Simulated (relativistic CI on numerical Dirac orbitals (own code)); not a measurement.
## Energy levels of Lv55+

Method of calculation: Dirac-Coulomb-Breit CI, KLI orbitals optimised for each configuration, QED by a radiative potential, unscaled Slater integrals (own radial code, finite nucleus).

CI space (outside the closed core [Kr]): 4d10 4f14 5s, 4d10 4f14 5p, 4d10 4f14 5d, 4d10 4f13 5s2, 4d10 4f14 5f, 4d10 4f14 5g, 4d10 4f12 5s 5p2, 4d10 4f13 5s 5p, 4d10 4f13 5p2, 4d10 4f12 5s2 5p, 4d9 4f14 5s2, 4d10 4f12 5s 5d2, 4d10 4f13 5p 5d, 4d10 4f14 6s, 4d10 4f13 5s 5d, 4d10 4f12 5s2 5d. Levels of other configurations are missing.

The lowest level is 4d10 4f14 5s 2S_1/2, with 100 % of that term; Hund's rules for 4d10 4f14 5s give 2S with J = 1/2, in agreement.

```csv
No.,Configuration,Term,J,E (Ry),%,Landé g,jj configuration (%)
1,4d10 4f14 5s,2S,1/2,0.0000,100,1.993,5s (100)
2,4d10 4f14 5p,2P°,1/2,9.0311,100,0.656,5p1/2 (100)
3,4d10 4f13 5s2,2F°,7/2,31.6984,100,1.132,4f7/2^7 (100)
4,4d10 4f13 5s2,2F°,5/2,35.0740,100,0.846,4f5/2^5 4f7/2^8 (100)
5,4d10 4f14 5p,2P°,3/2,35.2661,100,1.328,5p3/2 (100)
6,4d10 4f13 5s 5p,4D,7/2,39.7261,31,1.176,4f7/2^7 5s 5p1/2 (100)
7,4d10 4f13 5s 5p,2G,9/2,40.3633,42,1.177,4f7/2^7 5s 5p1/2 (100)
8,4d10 4f13 5s 5p,2G,7/2,40.3825,33,1.105,4f7/2^7 5s 5p1/2 (100)
9,4d10 4f13 5s 5p,2D,5/2,40.4038,40,1.079,4f7/2^7 5s 5p1/2 (100)
10,4d10 4f13 5s 5p,4G,5/2,43.1223,56,0.766,4f5/2^5 4f7/2^8 5s 5p1/2 (100)
11,4d10 4f13 5s 5p,2G,7/2,43.7584,42,0.983,4f5/2^5 4f7/2^8 5s 5p1/2 (100)
12,4d10 4f13 5s 5p,2D,5/2,43.8124,29,0.980,4f5/2^5 4f7/2^8 5s 5p1/2 (100)
13,4d10 4f13 5s 5p,4F,3/2,43.8404,46,0.653,4f5/2^5 4f7/2^8 5s 5p1/2 (100)
14,4d10 4f14 5d,2D,3/2,48.8039,100,0.793,5d3/2 (100)
15,4f13 5p2(1S),2F°,7/2,49.8504,38,1.133,4f7/2^7 5p1/2^2 (100)
16,4d10 4f14 5d,2D,5/2,53.1162,100,1.195,5d5/2 (100)
17,4f13 5p2(1S),2F°,5/2,53.2859,42,0.845,4f5/2^5 4f7/2^8 5p1/2^2 (100)
18,4d10 4f13 5s 5p,4G,11/2,66.1752,100,1.264,4f7/2^7 5s 5p3/2 (100)
19,4d10 4f13 5s 5p,2D,3/2,66.3513,74,0.861,4f7/2^7 5s 5p3/2 (100)
20,4d10 4f13 5s 5p,4D,5/2,66.4032,38,1.146,4f7/2^7 5s 5p3/2 (100)
21,4d10 4f13 5s 5p,2F,7/2,66.4881,35,1.221,4f7/2^7 5s 5p3/2 (100)
22,4d10 4f13 5s 5p,4F,9/2,66.5006,55,1.234,4f7/2^7 5s 5p3/2 (100)
23,4d10 4f13 5s 5p,2D,5/2,67.2073,65,1.106,4f7/2^7 5s 5p3/2 (97)
24,4d10 4f13 5s 5p,2G,9/2,67.3758,71,1.146,4f7/2^7 5s 5p3/2 (100)
25,4d10 4f13 5s 5p,2F,7/2,67.5886,66,1.115,4f7/2^7 5s 5p3/2 (100)
26,4d10 4f13 5s 5p,4D,1/2,69.4245,100,-0.019,4f5/2^5 4f7/2^8 5s 5p3/2 (100)
27,4d10 4f14 5f,2F°,5/2,69.4544,100,0.851,5f5/2 (100)
28,4d10 4f13 5s 5p,4D,3/2,69.6068,64,0.954,4f5/2^5 4f7/2^8 5s 5p3/2 (100)
29,4d10 4f13 5s 5p,2G,9/2,69.7120,59,1.133,4f5/2^5 4f7/2^8 5s 5p3/2 (100)
30,4d10 4f13 5s 5p,4F,5/2,69.8297,48,1.061,4f5/2^5 4f7/2^8 5s 5p3/2 (100)
31,4d10 4f13 5s 5p,4F,7/2,69.8792,32,1.091,4f5/2^5 4f7/2^8 5s 5p3/2 (100)
32,4d10 4f13 5s 5p,2D,3/2,70.6240,70,0.681,4f5/2^5 4f7/2^8 5s 5p3/2 (99)
33,4d10 4f14 5f,2F°,7/2,70.6950,100,1.138,5f7/2 (100)
34,4d10 4f13 5s 5p,2G,7/2,70.7809,68,0.953,4f5/2^5 4f7/2^8 5s 5p3/2 (100)
35,4d10 4f13 5s 5p,2F,5/2,70.9328,67,0.873,4f5/2^5 4f7/2^8 5s 5p3/2 (99)
36,4f12(3H) 5p,4G°,11/2,72.3683,55,1.180,4f7/2^6 5p1/2 (99)
37,4f12(3H) 5p,2I°,13/2,72.4515,43,1.104,4f7/2^6 5p1/2 (99)
38,4f12(1G) 5p,2F°,7/2,72.5549,32,1.185,4f7/2^6 5p1/2 (100)
39,4f12(3F) 5p,2G°,9/2,72.6127,36,1.080,4f7/2^6 5p1/2 (100)
40,4f12(1D) 5p,2D°,3/2,73.2364,35,1.171,4f7/2^6 5p1/2 (99)
41,4f12(1D) 5p,2F°,5/2,73.2682,45,1.002,4f7/2^6 5p1/2 (99)
42,4d9 4f14 5s2,2D,5/2,73.6402,96,1.187,4d5/2^5 (96)
43,4f12(1S) 5p,2P°,1/2,74.3597,58,0.657,4f7/2^6 5p1/2 (99)
44,4f13 5p2(3P),4F°,9/2,75.6758,53,1.238,4f7/2^7 5p1/2 5p3/2 (99)
45,4f12(3H) 5p,4I°,11/2,75.7043,52,0.988,4f5/2^5 4f7/2^7 5p1/2 (100)
46,4f12(3H) 5p,4H°,9/2,75.7472,31,1.038,4f5/2^5 4f7/2^7 5p1/2 (99)
47,4f13 5p2(3P),2F°,5/2,75.7972,49,0.979,4f7/2^7 5p1/2 5p3/2 (100)
48,4f13 5p2(1D),2H°,11/2,75.8346,65,1.141,4f7/2^7 5p1/2 5p3/2 (97)
49,4f13 5p2(1D),2P°,3/2,75.8451,58,1.128,4f7/2^7 5p1/2 5p3/2 (97)
50,4f12(3F) 5p,4G°,7/2,75.9110,31,1.025,4f5/2^5 4f7/2^7 5p1/2 (100)
51,4f13 5p2(1D),2D°,5/2,75.9523,66,1.187,4f7/2^7 5p1/2 5p3/2 (94)
52,4f13 5p2(3P),2G°,7/2,75.9548,42,1.085,4f7/2^7 5p1/2 5p3/2 (99)
53,4f12(1G) 5p,2H°,9/2,75.9808,35,1.010,4f5/2^5 4f7/2^7 5p1/2 (99)
54,4f12(3F) 5p,4F°,5/2,76.0158,38,1.116,4f5/2^5 4f7/2^7 5p1/2 (96)
55,4f13 5p2(1D),2F°,7/2,76.0726,42,1.176,4f7/2^7 5p1/2 5p3/2 (75)
56,4f12(3F) 5p,2F°,7/2,76.1146,25,1.094,4f5/2^5 4f7/2^7 5p1/2 (77)
57,4f13 5p2(1D),2G°,9/2,76.1634,70,1.115,4f7/2^7 5p1/2 5p3/2 (97)
58,4f12(3P) 5p,4P°,3/2,76.5631,25,1.205,4f5/2^5 4f7/2^7 5p1/2 (98)
59,4f12(1I) 5p,2K°,13/2,76.6399,66,0.975,4f5/2^5 4f7/2^7 5p1/2 (99)
60,4f12(3P) 5p,2D°,5/2,76.6449,28,1.068,4f5/2^5 4f7/2^7 5p1/2 (98)
61,4f12(1I) 5p,2H°,11/2,76.7419,59,1.033,4f5/2^5 4f7/2^7 5p1/2 (99)
62,4f12(3P) 5p,4P°,1/2,76.9062,51,1.778,4f5/2^5 4f7/2^7 5p1/2 (100)
63,4f12(3P) 5p,4D°,3/2,77.0739,47,1.254,4f5/2^5 4f7/2^7 5p1/2 (100)
64,4f13 5p2(3P),4F°,3/2,78.9382,75,0.506,4f5/2^5 4f7/2^8 5p1/2 5p3/2 (100)
65,4f12(3H) 5p,4I°,9/2,79.1541,50,0.833,4f5/2^4 4f7/2^8 5p1/2 (98)
66,4f13 5p2(1D),2P°,1/2,79.1875,66,0.435,4f5/2^5 4f7/2^8 5p1/2 5p3/2 (98)
67,4f13 5p2(1D),2H°,9/2,79.2264,60,0.982,4f5/2^5 4f7/2^8 5p1/2 5p3/2 (96)
68,4f13 5p2(3P),4G°,7/2,79.2420,45,1.036,4f5/2^5 4f7/2^8 5p1/2 5p3/2 (100)
69,4f13 5p2(3P),4G°,5/2,79.2723,45,0.822,4f5/2^5 4f7/2^8 5p1/2 5p3/2 (99)
70,4f12(3H) 5p,2G°,7/2,79.3968,39,0.882,4f5/2^4 4f7/2^8 5p1/2 (93)
```

Energies count from the lowest computed level; ° marks odd parity. Percentages are summed over parent terms; the parents shown are those of the largest component, closed shells are left out there. Filled j subshells are mostly left out of the jj labels.

The mean weight of the leading LS term, summed over parents, in these 70 levels is 57 %, and that of the leading jj configuration (from the same eigenvectors) 98 %, so jj coupling describes them better and the LS labels are nominal.

At this charge energies of transitions that change n are usually good to better than 1 %, and those within a shell (Δn = 0) to a few per cent.

LS names give the leading component of a level, which can be under half, so a name can repeat, a term be missing and a line seem to break the LS rules.

Timing: the calculation behind this took 1.3 s of wall time on one thread (processor not recorded).
